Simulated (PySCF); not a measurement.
Species: C3H14Ge2OSi.
SMILES: `[CH3][GeH]([CH3])[O][GeH2][CH2][SiH3]`

Torsions of this conformer, `[CH3:1][GeH:2]([CH3:3])[O:4][GeH2:5][CH2:6][SiH3:7]`: C1–Ge2–O4–Ge5 85°, Ge2–O4–Ge5–C6 89°, O4–Ge5–C6–Si7 28°.

The closed-shell ground state was solved at several levels (PySCF, density fitting, gas phase). Geometry: PBE0-D3(BJ)/def2-SVP, one conformer, isolated molecule. Relativistic effects, spin–orbit coupling among them, are left out although an element past zinc is present.

| level | basis functions | total energy (Eh) | HOMO (eV) | LUMO (eV) | gap (eV) | dipole (D) |
| --- | --- | --- | --- | --- | --- | --- |
| PBE0/pcSseg-1 | 244 | -4640.1692 | -7.73 | 0.46 | 8.19 | 2.02 |
| CAM-B3LYP/def2-SVPD | 295 | -4640.9164 | -9.06 | 0.94 | 10.00 | 2.01 |

Task: What might B97-2/pcSseg-1 (244 basis functions) give for the same quantities?

Result: Total energy -4642.0811 Eh, HOMO -7.47 eV, LUMO 0.47 eV, gap 7.94 eV, dipole 2.01 D.

Task: Over all these levels, which gives the widest orbital gap and which the narrowest?

Result: CAM-B3LYP/def2-SVPD (range-separated hybrid) has the widest, 10.00 eV, and B97-2/pcSseg-1 (global hybrid, 21 % exact exchange) the narrowest, 7.94 eV. Functional and basis both differ between the two, so the spread mixes both effects.

Task: How far do the dipole and the HOMO energy spread over the levels?

Result: The dipole runs from 2.01 to 2.02 D (mean 2.01 D) and the HOMO from -9.06 to -7.47 eV.

Wall time of the runs with 21 atoms in the input: B97-2/pcSseg-1 NMR shielding, 49 s; PBE0/pcSseg-1 NMR shielding, 51 s; TDDFT CAM-B3LYP/def2-SVPD, 8.2 min. They ran on one thread of Arm Neoverse V2. Each time covers all that its run computed. The hosts were shared with other jobs.
